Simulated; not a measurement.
Values are calculated unless marked as measured or tabulated.
Dispersion coefficients C6 (hartree bohr^6) between ground-configuration atoms and ions, from the Casimir-Polder integral (3/pi) of alpha_A(iw) alpha_B(iw). Code: a radial shooting solver on a logarithmic mesh with Libxc functionals. Model: non-relativistic Kohn-Sham, LB94 model potential, spin-unpolarised, spherical densities, point nucleus. Response by self-consistent Sternheimer equations with the Hartree and adiabatic LDA kernel. For heavy and open-shell atoms this level of theory can miss by tens of per cent.

C6       Ar   Ag2+     F+   Nb3+     Al     Sb    S2+    Sb+
Ar    66.93
Ag2+  42.01  28.91
F+    14.02  9.757  3.298
Nb3+  39.32  26.53  8.932  24.45
Al    150.8  83.16  27.11  80.05  461.9
Sb    166.8  97.87  32.26  92.89  446.0  457.1
S2+   41.88  26.08  8.692  24.45  95.44  105.1  26.23
Sb+   110.6  67.16  22.27  63.25  274.2  290.7  69.45  188.4

Static polarisabilities (bohr^3): Ar ([Ar]) 11.44, Ag2+ ([Kr] 4d9) 5.618, F+ ([He] 2s2 2p4) 1.783, Nb3+ ([Kr] 4d2) 5.573, Al ([Ne] 3s2 3p1) 55.51, Sb ([Kr] 4d10 5s2 5p3) 43.01, S2+ ([Ne] 3s2 3p2) 7.280, Sb+ ([Kr] 4d10 5s2 5p2) 23.64. The combination rule 2 Ca Cb / ((alpha_b/alpha_a) Ca + (alpha_a/alpha_b) Cb) gives 30.61 for F+-Sb, against 32.26 from the integral.

Timing: 8 timed runs behind this needed 0.13 to 0.61 s of wall time each (median 0.34 s), on one thread (processor not recorded).
